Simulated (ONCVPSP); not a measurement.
**PBE ONCV dataset for Ta, fully relativistic all-electron reference.**

tantalum, optimised norm-conserving Vanderbilt (ONCV), made with ONCVPSP 4.0.1 (PBE, fully relativistic). Core [Kr] 4d10, reference 4f14 5s2 5p6 5d3.5 6s1.5. Waves: 5s+6s: rc 1.50 bohr, ncon 5, nbas 8, qcut 9.8 1/bohr, 2 projectors; 5p: rc 1.85 bohr, ncon 4, nbas 9, qcut 7.7 1/bohr, 2 projectors, debl 2.5 Ha; 5d: rc 1.75 bohr, ncon 4, nbas 8, qcut 5.8 1/bohr, 2 projectors, debl 1.7 Ha; 4f: rc 0.80 bohr, ncon 5, nbas 9, qcut 22 1/bohr, 1 projector. Local part: polynomial inside 0.60 bohr (lpopt 5, dvloc0 0 Ha). Core correction: Teter function, fcfact 3.25, rcfact 1.05.

Open shells are filled in proportion to 2j + 1.

All-electron outer shells of the reference configuration (PBE, scalar-relativistic, ld1.x):

```
shell  level (eV)  outermost node (bohr)  outermost maximum (bohr)
   4d     -221.29                   0.22                      0.46
   5s      -72.11                   0.54                      0.98
   5p      -38.57                   0.58                      1.13
   4f      -23.80                      –                      0.44
   6s       -5.18                   1.32                      2.78
   5d       -3.08                   0.65                      1.60
```

(1) Is a potential produced?

Answers

(1) No. ONCVPSP 4.0.1 stopped with "ERROR pspot: first pseudo wave function has node, program will stop": the optimised pseudo-wave of the first projector has a node, so the radial equation cannot be inverted for a potential. It happened in the s channel.

The ONCVPSP run behind this lasted 0.21 s of wall time on one thread (processor not recorded).
